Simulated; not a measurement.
All-electron atom: the osmium ion Os4+ in [Xe] 4f14 5d4. All-electron calculation, scalar-relativistic Kohn-Sham, exchange-only B88, spin-polarised, spherical densities, finite nucleus; open shells are filled with parallel spins first (spin-orbit coupling, left out, can overturn this in heavy ions); Fermi nuclear charge, rms radius 5.4126 fm. Program: a radial shooting solver on a logarithmic mesh with Libxc functionals.

Local quantities along the radius. ELF = 1/(1 + alpha^2) is the electron localisation function; alpha = (tau - tau_W)/tau_unif compares the Pauli kinetic energy density with that of the uniform gas (summed over spins); 4 pi r^2 rho is in e/bohr; s = |grad rho|/(2 (3 pi^2)^(1/3) rho^(4/3)) is the reduced gradient. tau is taken from the large components.

| r (bohr) | ELF | alpha | 4 pi r^2 rho | s |
|---|---|---|---|---|
| 0.001351 | 0.999 | 0.02492 | 13.58 | 0.7717 |
| 0.00156 | 0.999 | 0.02615 | 16.71 | 0.7278 |
| 0.001787 | 0.999 | 0.02761 | 20.24 | 0.6926 |
| 0.002064 | 0.999 | 0.02954 | 24.65 | 0.6616 |
| 0.002384 | 0.999 | 0.03200 | 29.83 | 0.6366 |
| 0.002753 | 0.999 | 0.03512 | 35.81 | 0.6171 |
| 0.003154 | 0.998 | 0.03887 | 42.23 | 0.6035 |
| 0.003642 | 0.998 | 0.04400 | 49.78 | 0.5940 |
| 0.004207 | 0.997 | 0.05074 | 58.02 | 0.5895 |
| 0.004858 | 0.996 | 0.05977 | 66.74 | 0.5898 |
| 0.005566 | 0.995 | 0.07128 | 75.12 | 0.5948 |
| 0.006428 | 0.992 | 0.08811 | 83.74 | 0.6050 |
| 0.007423 | 0.988 | 0.1121 | 91.57 | 0.6202 |
| 0.008573 | 0.979 | 0.1471 | 98.01 | 0.6403 |
| 0.009822 | 0.963 | 0.1958 | 102.3 | 0.6632 |
| 0.01134 | 0.930 | 0.2735 | 104.4 | 0.6895 |
| 0.0131 | 0.867 | 0.3923 | 104.0 | 0.7138 |
| 0.01513 | 0.754 | 0.5705 | 101.5 | 0.7280 |
| 0.01747 | 0.598 | 0.8200 | 97.60 | 0.7187 |
| 0.02002 | 0.453 | 1.100 | 94.20 | 0.6735 |
| 0.02312 | 0.355 | 1.349 | 92.67 | 0.5796 |
| 0.0267 | 0.334 | 1.413 | 95.01 | 0.4563 |
| 0.03083 | 0.390 | 1.251 | 102.2 | 0.3468 |
| 0.03533 | 0.499 | 1.001 | 112.8 | 0.2896 |
| 0.0408 | 0.629 | 0.7687 | 125.8 | 0.2839 |
| 0.04712 | 0.717 | 0.6289 | 136.6 | 0.3196 |
| 0.05441 | 0.742 | 0.5895 | 141.0 | 0.3781 |
| 0.06234 | 0.702 | 0.6521 | 137.5 | 0.4378 |
| 0.072 | 0.582 | 0.8477 | 127.0 | 0.4806 |
| 0.08315 | 0.427 | 1.159 | 115.1 | 0.4623 |
| 0.09603 | 0.346 | 1.375 | 108.9 | 0.3616 |
| 0.11 | 0.390 | 1.250 | 111.8 | 0.2511 |
| 0.1271 | 0.537 | 0.9281 | 121.6 | 0.2101 |
| 0.1467 | 0.676 | 0.6929 | 129.4 | 0.2573 |
| 0.1695 | 0.721 | 0.6216 | 125.6 | 0.3548 |
| 0.1942 | 0.654 | 0.7278 | 109.4 | 0.4594 |
| 0.2242 | 0.449 | 1.109 | 86.67 | 0.5184 |
| 0.259 | 0.281 | 1.601 | 70.81 | 0.4118 |
| 0.2991 | 0.324 | 1.444 | 68.98 | 0.2114 |
| 0.3454 | 0.533 | 0.9368 | 76.47 | 0.1578 |
| 0.3957 | 0.681 | 0.6852 | 81.42 | 0.2272 |
| 0.457 | 0.713 | 0.6342 | 76.38 | 0.3426 |
| 0.5278 | 0.646 | 0.7408 | 61.65 | 0.4652 |
| 0.6095 | 0.498 | 1.004 | 44.43 | 0.5628 |
| 0.6983 | 0.367 | 1.315 | 31.70 | 0.5819 |
| 0.8064 | 0.342 | 1.386 | 23.68 | 0.5166 |
| 0.9314 | 0.450 | 1.105 | 19.30 | 0.4689 |
| 1.076 | 0.591 | 0.8320 | 15.91 | 0.5127 |
| 1.232 | 0.651 | 0.7315 | 12.45 | 0.6243 |
| 1.423 | 0.625 | 0.7741 | 8.667 | 0.7977 |
| 1.644 | 0.526 | 0.9493 | 5.392 | 1.031 |
| 1.898 | 0.382 | 1.272 | 3.005 | 1.354 |
| 2.175 | 0.241 | 1.774 | 1.561 | 1.801 |
| 2.511 | 0.120 | 2.702 | 0.6905 | 2.553 |
| 2.9 | 0.046 | 4.546 | 0.2616 | 3.858 |
| 3.35 | 0.013 | 8.754 | 0.08158 | 6.295 |
| 3.838 | 0.003 | 18.96 | 0.02178 | 10.83 |
| 4.432 | 0.000 | 52.23 | 0.004063 | 21.19 |
| 5.119 | 0.000 | 181.4 | 0.0005391 | 46.45 |

On this mesh the ELF has minima near r = 0.027, 0.096, 0.26, 0.81 bohr, which separate the shells, and maxima near 0.054 (0.74), 0.17 (0.72), 0.46 (0.71), 1.2 (0.65).

The calculation behind this took 0.26 s of wall time on one thread (processor not recorded).
